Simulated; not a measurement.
Starting geometry of a relaxation: Se2Br2, start arrangement: two intended bridges, folded.

```xyz
4

Se    -0.3987    -0.5226    -1.4400
Se    -0.3987    -0.5226     1.4400
Br     1.7565    -0.5226     0.0000
Br    -0.9591     1.5679     0.0000
```
Charge 0, spin multiplicity 1.

### Question
Describe the outcome of relaxing it with PBE-D3(BJ)/def2-TZVP, restricted.

### Answer
After 13 energy evaluations the energy has fallen by 107.9 kcal/mol and the atoms rearrange to a network that is a twisted (dihedral 88°) chain Br–Se–Se–Br, SMILES Br[Se][Se]Br. Against the start: No longer counted as bonds: Se1–Br4 (2.60 → 3.77 Å), Se2–Br3 (2.59 → 3.77 Å). Newly counted as bonds: Se1–Se2 (2.88 → 2.24 Å). The end point (C2): minimum.

Final geometry:
```xyz
4

Se     0.0460    -1.0673    -0.8849
Se    -1.0432    -0.2299     0.8850
Br     2.3999    -0.8129    -0.5273
Br    -1.4027     2.1102     0.5271
```

Bonds are judged by distance (1.2 times the sum of covalent radii, 1.32 for bridging hydrogen, 1.5 where pieces are held stiffly; atoms across a flat four-ring of two O, N, S or halogen bridges, and doubly bridged s-block atoms, are not joined).
